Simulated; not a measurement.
Reactions of CH$_{9}$NSSi$_{2}$ (`N[SiH2]CS[SiH3]`).

Isolated molecules relaxed with PBE0-D4/def2-TZVP; ΔE leaves out vibrations. CCSD(T)/CBS adds triple-zeta CCSD(T) − MP2 to the extrapolated MP2 energy (def2 sets, frozen cores). This one scheme is used for every species, atoms too. No spin–orbit coupling; open shells (•) take unrestricted orbitals. Spin–orbit coupling would lower the free atoms: a little for C, S, Si. Each species was taken in one conformer, which may not be the lowest. Close contacts that the SMILES don't draw, and that count in the energies: S···Al 2.52 Å in `[AlH2][SiH2]CS[SiH3]`.

**Question.** Order these by ΔE at CCSD(T)/CBS, lowest first. (An estimate is asked.)
A. `N[SiH2]CS[SiH3]` + `[AlH3]` → `[AlH2][SiH2]CS[SiH3]` + NH₃
B. `N[SiH2]CS[SiH3]` + HCl → `[SiH3]SC[SiH2]Cl` + NH₃
C. `N[SiH2]CS[SiH3]` + CH₃SH → `CSCS[SiH3]` + `N[SiH3]`
D. `N[SiH2]CS[SiH3]` → `[CH2]` (triplet) + `N[SiH2]S[SiH3]`
E. `N[SiH2]CS[SiH3]` → C• + 9 H• + N• + S• + 2 Si•
F. `N[SiH2]CS[SiH3]` + `N[Si](O)(O)O` → `N[SiH2]O[Si](N)(O)O` + `CS[SiH3]`
G. `N[SiH2]CS[SiH3]` + `BO` → `BO[SiH2]N` + `CS[SiH3]`

**Answer.** F (-30.5 kcal/mol), G (-24.6 kcal/mol), B (-11.1 kcal/mol), A (+1.4 kcal/mol), C (+9.0 kcal/mol), D (+83.9 kcal/mol), E (+1104.9 kcal/mol).

Largest T1 diagnostic: 0.014, for `BO`.

Wall times of runs on species here (2 to 15 atoms): PBE0-D4/def2-TZVP relaxation (16 runs), 0.65 to 73 s each on 2 to 4 threads, plus one NVIDIA H100 GPU for 2 of the runs; PBE0-D4/def2-TZVP vibrational analysis (11 runs), 1.5 s to 3.1 min each on 2 to 4 threads. They ran on various AMD EPYC, Arm Neoverse and Intel Xeon processors (where recorded). Some hosts and some GPUs were shared, and the program was a development build.
